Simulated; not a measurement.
The numbers below are computed, except where a source is named.
All-electron atom: Fr I in [Rn] 7s1 (the NIST ground configuration).

Code: a radial shooting solver on a logarithmic mesh with Libxc functionals. Model: scalar-relativistic Kohn-Sham, BLYP, spin-polarised, spherical densities, finite nucleus; open shells are filled with parallel spins first (spin-orbit coupling, left out, can overturn this in heavy ions); Fermi nuclear charge, rms radius 5.6951 fm.

Energy parts (eV):
| part | energy |
|---|---|
| total | -659864.12 |
| kinetic | 759050.77 |
| electron-nucleus | -1656896.50 |
| Hartree | 249651.69 |
| exchange-correlation | -11670.08 |

Orbitals (lengths in bohr, moments of r in powers of bohr; r(90%) holds 90 % of the orbital's charge):
orbital	occ.	eigenvalue (eV)	r(90%)
1s up	1	-101317.4	0.0273
1s down	1	-101317.4	0.0273
2s up	1	-18536.98	0.0970
2s down	1	-18536.98	0.0970
2p up	3	-15677.88	0.0934
2p down	3	-15677.88	0.0934
3s up	1	-4572.317	0.236
3s down	1	-4572.315	0.236
3p up	3	-3766.115	0.245
3p down	3	-3766.113	0.245
3d up	5	-3003.952	0.230
3d down	5	-3003.950	0.230
4s up	1	-1105.636	0.501
4s down	1	-1105.633	0.501
4p up	3	-841.6357	0.542
4p down	3	-841.6322	0.542
4d up	5	-555.0115	0.580
4d down	5	-555.0076	0.580
4f up	7	-243.8513	0.622
4f down	7	-243.8472	0.622
5s up	1	-221.2571	1.06
5s down	1	-221.2501	1.06
5p up	3	-143.2209	1.21
5p down	3	-143.2119	1.21
5d up	5	-57.3083	1.52
5d down	5	-57.2927	1.52
6s up	1	-28.1964	2.53
6s down	1	-28.1695	2.53
6p up	3	-11.9715	3.35
6p down	3	-11.9108	3.33
7s up	1	-2.2438	8.04

The highest occupied level is 7s up at -2.244 eV. For comparison, the ionisation energy in NIST's Atomic Spectra Database is 4.073 eV (measured). In exact Kohn-Sham theory the highest level is minus the ionisation energy, but local and semilocal functionals leave it too shallow, through self-interaction and a potential that decays too fast; potentials with the right tail come closer. The spin density at the nucleus is 53.39 e/bohr^3 (1s 0.16, 2s 0.04, 3s 0.01, 4s -0.01, 5s -0.02, 6s -0.29, 7s 53.50). Summed over all electrons, <r^2> = 99.95 bohr^2, which gives a Langevin (diamagnetic) susceptibility term of -79.2 x 10^-6 cm^3/mol.

Run time: the run behind this took 0.25 s (wall time) on one thread (processor not recorded).
